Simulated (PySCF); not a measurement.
Changes within a family of molecules, several properties at once.

PySCF, CAM-B3LYP/def2-SVPD, density fitting, gas phase; each molecule at its own PBE0-D3(BJ)/def2-SVP geometry, one conformer. Singlet excitations by full TDDFT with frozen cores and triplets by Tamm–Dancoff TDDFT. 

Reference: `[H][In]([H])([H])<-[NH3]`, with HOMO energy -8.66 eV, LUMO energy 0.08 eV, lowest singlet excitation 5.89 eV, lowest triplet excitation 5.55 eV, mean polarisability 56.7 au and dipole moment 4.76 D.

Changes against it:

| molecule | change | Δ HOMO energy (eV) | Δ LUMO energy (eV) | Δ lowest singlet excitation (eV) | Δ lowest triplet excitation (eV) | Δ mean polarisability (au) | Δ dipole moment (D) |
| --- | --- | --- | --- | --- | --- | --- | --- |
| [H][In]([H])([H])<-[Sb]([CH3])([CH3])[CH3] | donor: NH3 to SbMe3 | +0.17 | +0.49 | +0.25 | -0.20 | +73.3 | -0.01 |
| [H][In]([H])([H])<-[O]=C(C)C | donor: NH3 to OCMe2 | +0.02 | -0.48 | -1.11 | -1.28 | +27.7 | +0.85 |
| [H][In]([H])([H])<-[N](C)(C)CC | donor: NH3 to NMe2Et | +0.06 | +0.74 | +0.39 | +0.26 | +44.6 | -0.43 |
| [H][In]([H])([H])<-[Te](C)C | donor: NH3 to TeMe2 | +0.50 | -0.32 | -1.44 | -1.55 | +56.6 | -0.56 |
| [H][In]([H])([H])<-[S](C)C | donor: NH3 to SMe2 | -0.14 | +0.40 | +0.19 | +0.09 | +34.7 | -0.73 |
| [H][In]([H])([H])<-[O](CC)CC | donor: NH3 to OEt2 | +0.04 | +0.58 | +0.11 | 0.00 | +40.3 | -0.52 |

Rows whose labels were lost:

| row | Δ HOMO energy (eV) | Δ LUMO energy (eV) | Δ lowest singlet excitation (eV) | Δ lowest triplet excitation (eV) | Δ mean polarisability (au) | Δ dipole moment (D) |
| --- | --- | --- | --- | --- | --- | --- |
| P | -0.04 | +0.45 | -0.02 | -0.14 | +52.7 | -0.13 |
| Q | +0.24 | -0.87 | -0.53 | -1.29 | +49.6 | +1.58 |
| R | +0.01 | +0.46 | +0.26 | +0.16 | +22.3 | -0.21 |

Task: Which row belongs to which of `[H][In]([H])([H])<-[S]1CCCC1` (donor: NMe2Et to THT), `[H][In]([H])([H])<-[NH](C)C` (donor: NH3 to NHMe2) and `[H][In]([H])([H])<-[n]1ccccc1` (donor: NH3 to py)?

Result: P = `[H][In]([H])([H])<-[S]1CCCC1`, Q = `[H][In]([H])([H])<-[n]1ccccc1` and R = `[H][In]([H])([H])<-[NH](C)C`. P and Q are told apart most clearly by the LUMO energy (+0.45 against -0.87 eV); P and R are told apart most clearly by the mean polarisability (+52.7 against +22.3 au); Q and R are told apart most clearly by the mean polarisability (+49.6 against +22.3 au); P lies nearest to the labelled row of `[H][In]([H])([H])<-[O](CC)CC`.

Task: Which row has the smallest HOMO–LUMO gap and which the largest, and does the HOMO or the LUMO shift more there?

Result: Smallest, counted from the reference: Q, -1.11 eV (HOMO +0.24, LUMO -0.87), the larger shift being that of the LUMO. Largest: `[H][In]([H])([H])<-[N](C)(C)CC`, +0.68 eV (HOMO +0.06, LUMO +0.74), the larger shift being that of the LUMO.

Task: Fit a straight line for the change of the lowest singlet excitation against that of the lowest triplet excitation over the labelled rows, and test it on P, Q and R.

Result: Over the 6 labelled rows the slope is 1.01 eV/eV, the intercept +0.18 eV, r = 0.99 and the standard error 0.15 eV. P: predicted +0.04, computed -0.02 eV; Q: predicted -1.12, computed -0.53 eV; R: predicted +0.35, computed +0.26 eV. The mean miss is 0.25 eV, against 0.35 eV for guessing the labelled rows' mean: the line helps only a little.

Cost: 10 timed runs behind this (TDDFT CAM-B3LYP/def2-SVPD; inputs of 8 to 20 atoms) took 6 s to 6.1 min of wall time each (median 2.1 min), on one thread of various Arm Neoverse processors (where recorded). Some hosts were shared, so the times are rough.
